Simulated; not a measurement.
Calculated with an electronic-structure code (gas phase, PBE0-D4/def2-TZVP geometries, no zero-point term in ΔE). CBS: MP2 limit from def2 TZ/QZ plus the TZ coupled-cluster correction, frozen cores. This one scheme is used for every species. Functionals use def2-TZVPP. B3LYP here is the variant with VWN-RPA as its local correlation; programs differ in this. def2 core potentials past Kr. For I outer-core shells are correlated without core-valence functions, which leaves a few kJ/mol of doubt a bond. Each species was taken in one conformer, which may not be the lowest.

Consider the substitution at a C–S bond: `C=C(S)I` + NH₃ → `C=C(N)I` + H₂S.

```
         level  ΔE (kJ/mol)  difference from CCSD(T)/CBS
    r2SCAN0-D4         -6.6                         -9.8
      BHLYP-D4         -5.6                         -8.8
       ωB97X-V         -7.0                        -10.2
      PBE-QIDH         -3.3                         -6.5
        revPBE         -3.0                         -6.2
        r2SCAN         -5.6                         -8.8
         B3LYP         -8.0                        -11.2
  MP2/def2-SVP        -15.3                        -18.5
 HF/def2-TZVPP        -13.5                        -16.7
MP2/def2-TZVPP          4.4                          1.2
   CCSD(T)/CBS          3.2                            0
```

Largest T1 diagnostic among the species: 0.011.

Leaving LDA and LC-ωPBE aside and taking each functional with its dispersion term where it has one, the values, not all of them listed here, spread over 8.9 kJ/mol, from CAM-B3LYP-D4 to revPBE-D4. LDA lies −9.0 kJ/mol from PBE without D4. The D4 term adds +4.0 kJ/mol with B3LYP and +2.0 kJ/mol with PBE0; it sums over pairs of atoms, weighted by their polarisabilities, and B3LYP, whose exchange is more repulsive, gets the larger term. At CCSD(T), def2-SVP lies −20.9 kJ/mol from the extrapolated value and def2-TZVPP −4.0 kJ/mol.

CCSD(T)/CBS has its own doubt, a few kJ/mol and more with outer-core shells, so smaller differences from it don't rank the levels.

Wall times of runs on species here (3 to 8 atoms): revPBE-D4/def2-TZVPP single point (4 runs), 0.15 to 2.3 s each; PBE-D4/def2-TZVPP single point (4 runs), 0.2 to 2.8 s each; B3LYP-D4/def2-TZVPP single point (4 runs), 0.25 to 5 s each; r2SCAN0-D4/def2-TZVPP single point (4 runs), 0.55 to 5.5 s each; PBE0-D4/def2-TZVP relaxation (4 runs), 0.6 to 29 s each; PBE0-D4/def2-TZVP vibrational analysis (4 runs), 2.9 s to 1.9 min each. They ran on 2 threads of AMD EPYC 7R13 or Arm Neoverse V2 (where recorded). Some hosts were shared with other jobs. The program was a development build.
